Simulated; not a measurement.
Isoelectronic series with 20 electrons, each ion in its NIST ground configuration. Method: scalar-relativistic Kohn-Sham, PBE, spin-polarised, spherical densities, finite nucleus; open shells are filled with parallel spins first (spin-orbit coupling, left out, can overturn this in heavy ions); Fermi nuclear charge, rms radius of each element as measured or else 0.836 A^(1/3) + 0.57 fm; computed with a radial shooting solver on a logarithmic mesh with Libxc functionals. Total energies (hartree) and orbital eigenvalues (eV) (* marks an orbital that is empty in some or all of the ions):

\begin{tabular}{lrrrrrr}
ion & configuration & E (hartree) & 4s* & 3p & 3s & 2p \\ \hline
Ca & [Ar] 4s2 & -680.32405 & -3.7664 & -28.0081 & -47.0917 & -334.7386 \\
V3+ & [Ar] 3d2 & -947.17062 & -28.1894 & -78.2496 & -104.7643 & -538.2289 \\
Fe6+ & [Ar] 3d2 & -1262.04389 & -72.8241 & -167.2529 & -202.4419 & -816.8366 \\
Cu9+ & [Ar] 3d2 & -1624.84956 & -134.1836 & -285.3190 & -329.8073 & -1159.763 \\
Ge12+ & [Ar] 3d2 & -2035.97930 & -211.8172 & -431.7170 & -486.2094 & -1566.214 \\
Br15+ & [Ar] 3d2 & -2495.94101 & -305.6320 & -606.2886 & -671.6503 & -2036.139 \\
Sr18+ & [Ar] 3d2 & -3005.33123 & -415.6720 & -809.0549 & -886.3548 & -2569.750 \\
Nb21+ & [Ar] 3d2 & -3564.82973 & -542.0552 & -1040.125 & -1130.674 & -3167.406 \\
Ru24+ & [Ar] 3d2 & -4175.20057 & -684.9510 & -1299.662 & -1405.052 & -3829.565 \\
Ag27+ & [Ar] 3d2 & -4837.30229 & -844.5708 & -1587.872 & -1710.020 & -4556.764 \\
Sn30+ & [Ar] 3d2 & -5552.07892 & -1021.164 & -1904.994 & -2046.183 & -5349.614 \\
I33+ & [Ar] 3d2 & -6320.58185 & -1215.016 & -2251.299 & -2414.236 & -6208.786 \\
Ba36+ & [Ar] 3d2 & -7143.9711 & -1426.453 & -2627.084 & -2814.957 & -7135.017 \\
Pr39+ & [Ar] 3d2 & -8023.5311 & -1655.841 & -3032.678 & -3249.223 & -8129.102 \\
Sm42+ & [Ar] 3d2 & -8960.6388 & -1903.585 & -3468.438 & -3718.002 & -9191.902 \\
Tb45+ & [Ar] 3d2 & -9956.9300 & -2170.152 & -3934.747 & -4222.414 & -10324.33 \\
Er48+ & [Ar] 3d2 & -11014.0014 & -2456.036 & -4432.020 & -4763.639 & -11527.38 \\
Lu51+ & [Ar] 3d2 & -12133.8343 & -2761.815 & -4960.698 & -5343.072 & -12802.09 \\
W54+ & [Ar] 3d2 & -13318.5991 & -3088.134 & -5521.254 & -5962.272 & -14149.56 \\
Ir57+ & [Ar] 3d2 & -14570.5438 & -3435.689 & -6114.195 & -6622.924 & -15570.99 \\
Hg60+ & [Ar] 3d2 & -15892.2626 & -3805.271 & -6740.059 & -7326.957 & -17067.60 \\
Bi63+ & [Ar] 3d2 & -17286.6822 & -4197.775 & -7399.415 & -8076.560 & -18640.73 \\
Rn66+ & [Ar] 3d2 & -18756.7605 & -4614.150 & -8092.877 & -8874.066 & -20291.77 \\
Ac69+ & [Ar] 3d2 & -20306.8695 & -5055.651 & -8821.076 & -9722.605 & -22022.15 \\
\end{tabular}

Timing: 24 timed runs behind this took 0.09 to 0.12 s of wall time each (median 0.1 s), on one thread (processor not recorded).
